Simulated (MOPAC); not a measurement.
Species: HTe, charge 0, multiplicity 2. SMILES: [TeH]

Atoms: Te1, H2. Bonds: Te1-H2.

Bond lengths (Å) and angles (degrees) optimised at AM1 with MOPAC; PM3 with MOPAC; PM6 with MOPAC; MNDO with MOPAC, each started from the B3LYP-D3(BJ)/def2-TZVP structure (unnamed code) of the last column. A row stands for all coordinates that are equal there. The PM3 value belongs to a strongly spin-contaminated solution (⟨S²⟩ = 1.12, against 0.75 for a pure doublet).

```csv
coordinate,AM1,PM3,PM6,MNDO,B3LYP-D3(BJ)/def2-TZVP
Te1-H2,1.656,1.659,1.746,1.629,1.664
```

Mean signed difference of all 1 bond lengths from B3LYP-D3(BJ)/def2-TZVP: AM1 -0.009 Å, PM3 -0.006 Å, PM6 0.082 Å, MNDO -0.036 Å.
